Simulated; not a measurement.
Input (CCSD(T)/aug-cc-pVDZ):

Input:
```yaml
crystal:
  periodic: [false, false, false]
  atoms:
    - {symbol: C, position_ang: [-0.00000000, -0.00000000, -2.03845764]}
    - {symbol: C, position_ang: [-0.00000000, -0.00000000, -0.79131676]}
    - {symbol: C, position_ang: [0.00000000, 0.00000000, 0.56764548]}
    - {symbol: C, position_ang: [0.00000000, 0.00000000, 1.78765060]}
    - {symbol: H, position_ang: [0.00000000, 0.00000000, 2.84686993]}
basis:
  gaussian:
    orbitals: aug-cc-pVDZ
total_charge: -1
magnetization: {spin_polarized: false}
correlation: {method: ccsd_t, electrons: outside_noble_gas}
output: {forces: true}
```

Output:

```
Functional definition: HF
integrals: 0.14 GiB planned
1047 factors; integrals over basis functions are off by at most 9.4e-4 eV
mean field: 0.26 GiB planned
mean field evaluation 1: about -4131.6878 eV, gradient 2.5e1 eV
mean field evaluation 2: about -4131.6880 eV, gradient 2.5e1 eV
mean field evaluation 4: about -4133.9440 eV, gradient 4.7e0 eV
mean field evaluation 8: about -4134.0320 eV, gradient 4.0e-2 eV
mean field evaluation 16: about -4134.0311 eV, gradient 4.3e-1 eV
mean field -4134.03199642 eV, -151.9228737210 hartree, gradient 4.5e-6 eV, S^2 0.000000; 0 other end points of the search recorded, 0 dependent functions left out; unrestricted orbitals would lower it
4 core orbitals not correlated
reference -4134.03199642 eV, -151.9228737210 hartree; 9, 9 occupied and 88, 88 virtual orbitals, 1047 factors
densities: 0.62 GiB planned
second order -14.09455758 eV of doubles, -0.00000000 eV of singles
coupled cluster: 0.42 GiB planned
cycle   1  -13.78434691 eV  change    3.1e-1 eV  update   1.2e-1
cycle   2  -14.26993809 eV  change   -4.9e-1 eV  update   4.0e-2
cycle   3  -14.40017333 eV  change   -1.3e-1 eV  update   1.9e-2
cycle   4  -14.40431601 eV  change   -4.1e-3 eV  update   6.7e-3
cycle   5  -14.40697794 eV  change   -2.7e-3 eV  update   3.0e-3
cycle   6  -14.40749124 eV  change   -5.1e-4 eV  update   9.6e-4
cycle   7  -14.40692908 eV  change    5.6e-4 eV  update   4.1e-4
cycle   8  -14.40677689 eV  change    1.5e-4 eV  update   1.8e-4
cycle   9  -14.40677003 eV  change    6.9e-6 eV  update   7.9e-5
cycle  10  -14.40675324 eV  change    1.7e-5 eV  update   3.1e-5
cycle  11  -14.40671263 eV  change    4.1e-5 eV  update   1.3e-5
cycle  12  -14.40672583 eV  change   -1.3e-5 eV  update   6.0e-6
cycle  13  -14.40672342 eV  change    2.4e-6 eV  update   2.3e-6
perturbative correction -0.83284074 eV, -0.0306063326 hartree
the calculation of the forces begins
Total energy: -4149.27156058 eV, -152.4829173742 hartree
Atom 0 at    -0.000000    -0.000000    -2.038458 Å, force     0.000000     0.000000    -2.788091 eV/Å
Atom 1 at    -0.000000    -0.000000    -0.791317 Å, force    -0.000000    -0.000000     1.045932 eV/Å
Atom 2 at     0.000000     0.000000     0.567645 Å, force     0.000000     0.000000    -1.066326 eV/Å
Atom 3 at     0.000000     0.000000     1.787651 Å, force    -0.000000    -0.000000     2.138852 eV/Å
Atom 4 at     0.000000     0.000000     2.846870 Å, force    -0.000000    -0.000000     0.669633 eV/Å
Dipole moment:     0.000000     0.000000     1.357668 e Å
```

It need not be the lowest isomer of its formula. Whether it binds its extra electron was not tested at this geometry.
